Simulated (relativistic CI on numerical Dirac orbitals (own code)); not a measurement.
## One change at a time: U LXXXVI

Base calculation: Dirac-Coulomb-Breit CI, KLI orbitals optimised for each configuration, QED by a radiative potential, unscaled Slater integrals.

CI space (outside the closed core 1s2): 2s2 2p3, 2s 2p4, 2p5, 2s2 2p2 3s, 2s2 2p2 3p, 2p4 3s, 2s2 2p2 3d, 2p4 3p, 2p4 3d, 2s 2p3 3s, 2s 2p3 3p, 2s 2p3 3d, 2s2 2p2 4s, 2s2 2p2 4p, 2s2 2p2 4d, 2s2 2p2 4f. Levels of other configurations are missing.

The lowest level and the first level of each name with at least 55 % of one term (blank where a level has no safe partner in the second run):

```csv
Level,Base (eV),Shift (eV)
2s2 2p3 2P°_3/2,0.0,0.0
2s2 2p3 4S°_3/2,3945.9,0.0
2s2 2p3 2D°_5/2,3967.1,0.0
2s2 2p3 2P°_1/2,4045.3,0.0
2s 2p4 4P_5/2,4447.3,-0.1
2s 2p4 2S_1/2,4594.7,-0.1
2s 2p4 4P_3/2,8436.4,-0.1
2s 2p4 2D_5/2,8480.2,-0.1
2s 2p4 2P_1/2,8581.0,-0.1
2s 2p4 2D_3/2,8584.8,-0.1
2p5 2P°_3/2,9138.7,-0.1
2p5 2P°_1/2,13130.2,-0.1
2s2 2p2 3s 4P_3/2,17463.9,+1.3
2s2 2p2 3s 2P_1/2,17477.6,+1.3
2s2 2p2 3s 2D_5/2,17481.9,+1.3
2s2 2p2 3s 2D_3/2,17492.2,+1.3
2s2 2p2 3p 2F°_7/2,18796.1,+1.3
2s2 2p2 3p 2D°_5/2,18836.8,+1.3
2s2 2p2 3d 4D_1/2,18926.7,+1.2
2s2 2p2 3d 2G_7/2,18932.2,+1.2
2s2 2p2 3d 2G_9/2,19199.6,+1.2
```

At this charge energies of transitions that change n are usually good to better than 1 %, and those within a shell (Δn = 0) to a few per cent.

One thing was changed in a second run, which moved the levels as shown. Which?
A. P86 correlation estimate
B. Breit term removed
C. configuration mixing switched off
D. QED terms removed

A. P86 correlation estimate. A correlation estimate moves all levels of a configuration together before mixing; mixed levels move by a weighted share.

LS names give the leading component of a level, which can be under half, so a name can repeat, a term be missing and a line seem to break the LS rules.

Run times: two timed runs behind this took 1.1 s of wall time each, on one thread (processor not recorded).
